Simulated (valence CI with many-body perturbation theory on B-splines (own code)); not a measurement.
Values are calculated unless marked as measured or tabulated.
**Rn55+: what the settings do**

Level of theory: valence CI with perturbative core correlation (CI+MBPT): three valence electrons over a frozen Dirac-Fock core [Ar] 3d10, a basis of 6 s, 6 p, 5 d, 3 f, 1 g functions for each j, with the one-electron correlation potential Σ1, the two-electron term Σ2, the three-electron term Σ3, Breit, model QED; selected CI, second order for the rest, scaled by the run's own slope (own B-spline code, finite nucleus).

No measured spectrum was set against this ion. As an estimate, large intervals hold to a few tenths of a per cent, small ones and those within an open d or f shell to about a per cent.

The reference run has the lowest level (4s^2 4p1/2) J=1/2 and an ionisation energy of 3511.43 eV. Its largest variational space holds 2952 state functions.

Levels are named by their leading jj configuration (3d3/2^4 stands for four electrons in 3d with j = 3/2), which in mixed levels can hold well under half, so a name can repeat and another be missing. Letters in brackets count levels of one name in rising energy.

Changed runs:
A. size limit of the variational space 10000 → 3000; shift of the energy in Σ1 (hartree) 0 → 18.689
B. scale of Σ1 1 → 0
C. Breit term on → off; Davidson tolerance 2e-05 → 0.0003
D. cutoff of virtual states (hartree) 14792 → 560.67 (bad on purpose)

Excitation energies of the reference run in cm⁻¹, and shifts in cm⁻¹:

```tsv
Level	Reference	A	B	C	D
(4s 4p1/2^2) J=1/2	1044150	-159	+1314	-16063	+499
(4s^2 4p3/2) J=3/2	1769830	+242	-3177	+19379	-279
(4s 4p1/2 4p3/2) J=3/2 [a]	2673720	+80	-1830	+3491	+208
(4s 4p1/2 4p3/2) J=5/2	2760790	+83	-1846	+4750	+209
(4s 4p1/2 4p3/2) J=3/2 [b]	2878900	+84	-1817	+4624	+209
(4s 4p1/2 4p3/2) J=1/2	2898080	+86	-1868	+3395	+232
(4s^2 4d3/2) J=3/2	3426070	+56	-625	+22778	-171
(4s^2 4d5/2) J=5/2	3777880	+229	-1844	+30322	-327
(4p1/2^2 4p3/2) J=3/2	3917840	-73	-497	-11163	+700
(4s 4p1/2 4d3/2) J=3/2 [a]	4248820	-111	+798	+7316	+299
(4s 4p1/2 4d3/2) J=5/2	4328710	-106	+769	+8517	+294
(4s 4p1/2 4d3/2) J=1/2	4458690	-104	+757	+7275	+300
Ionisation energy (eV)	3511.43	+0.29	-2.12	+5.31	-0.22
```

Cost: 5 timed runs behind this took 16 to 22 s of wall time each (median 21 s), on one thread of Arm Neoverse V2. The hosts were shared with other jobs, which can slow a run.
